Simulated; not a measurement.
Wavefunction ladder for `C=C[SiH](Cl)S[SiH2]Cl`

Cartesian coordinates in Å:
```
C -0.145 -1.445 -1.438
C -0.472 -0.166 -1.287
Si 0.720 1.159 -0.802
Cl 2.624 0.395 -0.788
S 0.222 2.003 1.099
Si -0.508 0.296 2.133
Cl 0.895 -1.189 2.309
H -0.880 -2.195 -1.715
H 0.872 -1.795 -1.288
H -1.507 0.136 -1.441
H 0.709 2.310 -1.730
H -1.684 -0.292 1.461
H -0.844 0.783 3.488
```

Total charge 0; spin multiplicity 1. All single points use the PBE0-D4/def2-TZVP geometry. It is one conformer, not always the lowest. Frozen core, restricted reference. CBS rows extrapolate triple and quadruple zeta; past MP2 they add the triple-zeta difference.

| basis | HF (Eh) | MP2 corr. | CCSD corr. | (T) | CCSD(T) total |
| --- | --- | --- | --- | --- | --- |
| def2-TZVPP | -1973.86787 | -1.11485 | -1.19695 | -0.05566 | -1975.12048 |
| def2-QZVPP | -1973.92567 | -1.21083 | – | – | – |
| CBS(def2) | -1973.93363 | -1.28192 | -1.36403 | as TZ | -1975.35332 |

Wall-clock times of runs on this molecule (13 atoms): PBE0-D4/def2-TZVPP single point, 3.3 s; PBE0-D4/def2-TZVP relaxation, 25 s. They ran on one NVIDIA H100 GPU, with 2 threads of AMD EPYC 7R13. The hosts and some GPUs were shared, and the program was a development build.
